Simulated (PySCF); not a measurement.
**Ionisation energy of Hs⁸⁸⁺ by level of theory**

Hs⁸⁸⁺ [Ar] 3d2 (3F) → Hs⁸⁹⁺ [Ar] 3d1 (2D), as a difference of total energies. Computed with PySCF 2.14 in an even-tempered Gaussian basis (16 s from 36 bohr⁻², ratio 2.5; 13 p from 46 bohr⁻², ratio 2.5; 7 d from 46 bohr⁻², ratio 2.5; 4 f from 160 bohr⁻², ratio 2.7; 3 g from 240 bohr⁻², ratio 2.7), with the spin-free X2C one-electron Hamiltonian (Gaussian nucleus). Correlated levels: outer shells: [Ne] frozen; virtual orbitals above 40 to 60 times the deepest correlated orbital energy dropped. The calculations carry no spin-orbit coupling.

| method | ionisation energy (eV) |
| --- | --- |
| UHF | 13126.0 |
| MP2 (outer shells) | 13125.8 |
| SCS-MP2 (outer shells) | 13125.7 |
| CCSD (outer shells) | 13125.7 |
| CCSD(T) (outer shells) | 13125.7 |

Spin-orbit coupling is strong in these open shells (close to jj coupling). The scalar numbers leave it out and a first-order estimate fails, so it can dominate the gap to the real levels.

Breit and QED terms and the two-electron picture change are absent.

For comparison: 13400 ± 300 eV (theoretical estimate listed by NIST; NIST Atomic Spectra Database, ionization energies).
